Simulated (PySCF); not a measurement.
## A computed series M(CN)3

Computed with PySCF 2.14.0, BP86, def2-SVP on the ligands, density fitting, scalar-relativistic core potentials, no spin-orbit coupling, vacuum. Each member is relaxed from one template within its symmetry. Distances are means of the shortest metal–ligand contacts, charges and spins Mulliken's; removal energies are rigid, with the ligand's formal charge and no counterpoise, so too large; for an anion taken off a cation in vacuum most of it is the attraction of opposite charges, and multiply charged cations can part far more cheaply with an electron moved from ligand to metal. lcecp potentials hold a fixed number of 4f electrons in the core, out of states, spins and gaps.

```tsv
metal	basis on the metal	point group	M–CN (Å)	charge on M (e)	dipole (D)	removal of one CN (eV)	strongest infrared band, degenerate modes summed (cm⁻¹)	unstable modes (below −25 cm⁻¹)
La	lcecp-1-SVP with ECP46	C3v	2.474	1.28	4.88	8.32	2152	0
```

Order these by the M–CN distance, lowest first.
A. Yb, lcecp-1-SVP with ECP59
B. Eu, lcecp-1-SVP with ECP52
C. La, def2-SVP with ECP46
D. Er, lcecp-1-SVP with ECP57
E. Ce, lcecp-1-SVP with ECP47

A (2.301), D (2.323), B (2.386), E (2.464), C (2.483).

What else do they give?


```
metal      basis on the metal  point group  M–CN (Å)  charge on M (e)  dipole (D)  removal of one CN (eV)  strongest infrared band, degenerate modes summed (cm⁻¹)    unstable modes (below −25 cm⁻¹)
   La     def2-SVP with ECP46          C3v     2.483             1.25        5.33                    8.31                                                     2152                                  0
   Ce  lcecp-1-SVP with ECP47          D3h     2.464             1.31        0.00                    8.39                                                        –                           1 (soft)
   Eu  lcecp-1-SVP with ECP52          D3h     2.386             1.26        0.00                    8.69                                                        –                           1 (soft)
   Er  lcecp-1-SVP with ECP57          D3h     2.323             1.21        0.00                    8.97                                                     2162  0 (lowest -19 cm⁻¹, within noise)
   Yb  lcecp-1-SVP with ECP59          D3h     2.301             1.19        0.00                    9.08                                                     2164   0 (lowest -7 cm⁻¹, within noise)
```

From La to Yb the M–CN distance shrinks by 0.17 Å, the lanthanide contraction, and the energy to remove one CN rises by 0.76 eV.

Members with unstable modes aren't minima as they stand: saddle points kept by symmetry or, where the modes are soft, flat surfaces and noise. Moved off a saddle point of the template and relaxed again: La, La. One start shape was tried for each, so a minimum needn't be the lowest isomer.

Run times: 24 timed runs behind this (inputs of 7 atoms) took 1.2 to 88 s of wall time each (median 20 s), on 2 threads of various AMD EPYC, Arm Neoverse and Intel Xeon processors. The hosts were shared, so the times are rough.
